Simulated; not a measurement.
**Nudged elastic band run: CH5BN2**

input.yaml

```yaml
crystal:
  periodic: [false, false, false]
  atoms:
    - { symbol: B, position_ang: [-0.902378, 0.959905, -0.242614] }
    - { symbol: C, position_ang: [0.260519, 0.21102, -0.182577] }
    - { symbol: "N", position_ang: [1.551845, -0.280738, -0.091635] }
    - { symbol: "N", position_ang: [-0.951796, -0.50783, 0.39956] }
    - { symbol: H, position_ang: [-1.704804, 1.828145, -0.380637] }
    - { symbol: H, position_ang: [2.207629, 0.457702, 0.154388] }
    - { symbol: H, position_ang: [1.877059, -0.702344, -0.962367] }
    - { symbol: H, position_ang: [-1.32878, -1.31088, -0.105283] }
    - { symbol: H, position_ang: [-1.009304, -0.654989, 1.411173] }
basis:
  gaussian: { orbitals: cc-pVDZ }
hamiltonian:
  xc: pbe0
  dispersion: d4
neb:
  order_check: false
  images: 9
  f_tol: 0.05
  max_iterations: 60
  initial_path: linear
  final_atoms:
    - { symbol: B, position_ang: [-0.70414566, 1.26541901, -0.40973243] }
    - { symbol: C, position_ang: [-0.05437105, 0.07145778, -0.02163054] }
    - { symbol: "N", position_ang: [1.35466701, -0.07036988, 0.04492266] }
    - { symbol: "N", position_ang: [-0.6951391, -1.13721019, 0.33891356] }
    - { symbol: H, position_ang: [-1.23370672, 2.2735379, -0.73693912] }
    - { symbol: H, position_ang: [1.84429233, 0.8133979, -0.0716074] }
    - { symbol: H, position_ang: [1.68741159, -0.73578077, -0.65654146] }
    - { symbol: H, position_ang: [-1.70178067, -1.1059834, 0.19922] }
    - { symbol: H, position_ang: [-0.49723772, -1.37447735, 1.31340274] }
```

Launched with:

```bash
$ dft run input.yaml --threads 1 --pin off --max-ram 2048MiB --backend cpu --events-out ev --progress --plain --runs-dir out
```

Output, in part (warnings, iteration lines, the closing report on the highest movable image, with atoms numbered from 0):

```
NEB end point (image 0): max|allowed force component| = 9.499e-3 eV/Å (the criterion of neb.relax_end_points is 1.000e-2)
NEB end point (image 10): max|allowed force component| = 7.002e-3 eV/Å (the criterion of neb.relax_end_points is 1.000e-2)
NEB iter   1: max|band force component| = 8.889e0 eV/Å  barrier→ = 1.6829 eV  barrier← = 1.1281 eV  Δτ_max = 0.1289 Å  (283 SCF iters)
NEB iter   2: max|band force component| = 1.588e0 eV/Å  barrier→ = 0.7432 eV  barrier← = 0.1884 eV  Δτ_max = 0.1129 Å  (255 SCF iters)
NEB iter   3: max|band force component| = 7.693e-1 eV/Å  barrier→ = 0.6534 eV  barrier← = 0.0987 eV  Δτ_max = 0.1266 Å  (241 SCF iters)
NEB iter   4: max|band force component| = 5.089e-1 eV/Å  barrier→ = 0.6009 eV  barrier← = 0.0462 eV  Δτ_max = 0.0494 Å  (256 SCF iters)
NEB iter   5: max|band force component| = 3.170e-1 eV/Å  barrier→ = 0.5806 eV  barrier← = 0.0259 eV  CI = image 6  Δτ_max = 0.1104 Å  (240 SCF iters)
NEB iter   6: max|band force component| = 3.268e-1 eV/Å  barrier→ = 0.5703 eV  barrier← = 0.0155 eV  CI = image 6  Δτ_max = 0.0553 Å  (246 SCF iters)
NEB iter   7: max|band force component| = 1.560e-1 eV/Å  barrier→ = 0.5664 eV  barrier← = 0.0116 eV  CI = image 6  Δτ_max = 0.0261 Å  (238 SCF iters)
NEB iter   8: max|band force component| = 7.881e-2 eV/Å  barrier→ = 0.5650 eV  barrier← = 0.0102 eV  CI = image 6  Δτ_max = 0.0290 Å  (225 SCF iters)
NEB iter   9: max|band force component| = 3.296e-2 eV/Å  barrier→ = 0.5652 eV  barrier← = 0.0105 eV  CI = image 6  Δτ_max = 0.0000 Å  (472 SCF iters)
Total energy: -4766.76128495 eV, -175.1752461953 hartree
Atom 0 at    -0.845322     1.158220    -0.257414 Å, force    -0.008128    -0.007819     0.008998 eV/Å
Atom 1 at     0.128868     0.181814    -0.032874 Å, force     0.030940    -0.016081    -0.022304 eV/Å
Atom 2 at     1.514632     0.040455     0.092856 Å, force    -0.009715     0.011673     0.008399 eV/Å
Atom 3 at    -0.610317    -1.017369     0.288985 Å, force    -0.012923     0.025738     0.003107 eV/Å
Atom 4 at    -1.781964     1.878435    -0.347750 Å, force     0.002094     0.000360     0.001433 eV/Å
Atom 5 at     2.008846     0.874868    -0.213313 Å, force     0.007267     0.001128     0.000254 eV/Å
Atom 6 at     1.846091    -0.760604    -0.446496 Å, force    -0.011660    -0.000085     0.000757 eV/Å
Atom 7 at    -1.364592    -1.249226    -0.346203 Å, force    -0.000176    -0.009519    -0.004393 eV/Å
Atom 8 at    -0.896253    -1.106603     1.262217 Å, force     0.002301    -0.005396     0.003750 eV/Å
Dipole moment:    -0.063933    -0.123327    -0.107419 e Å
```

It converged. Another band between the same ends (9 images) ends at a top of the same energy, where a vibrational analysis finds 1 clearly imaginary mode. The orbitals stay closed-shell, which can raise the energy where a bond breaks towards radicals; this wasn't checked here.

Final band (atoms are numbered from 1 in the order of the input):

| image | path coordinate (Å) | energy (eV) | B1–N4 (Å) | dihedral B1–C2–N4–H8 (°) |
| --- | --- | --- | --- | --- |
| 0 | 0.00 | 0.00 | 1.60 | 110 |
| 1 | 0.24 | 0.00 | 1.61 | 111 |
| 2 | 0.49 | 0.01 | 1.62 | 111 |
| 3 | 0.73 | 0.05 | 1.65 | 109 |
| 4 | 0.98 | 0.23 | 1.81 | 97 |
| 5 | 1.22 | 0.50 | 2.05 | 73 |
| 6 | 1.47 | 0.57 | 2.26 | 49 |
| 7 | 1.76 | 0.56 | 2.35 | 35 |
| 8 | 2.05 | 0.56 | 2.41 | 24 |
| 9 | 2.34 | 0.56 | 2.47 | 14 |
| 10 | 2.63 | 0.55 | 2.52 | 6 |

Run time: 4 min on 1 thread of Intel(R) Xeon(R) Processor @ 2.70GHz, with other jobs on the host, peak memory 0.16 GiB.
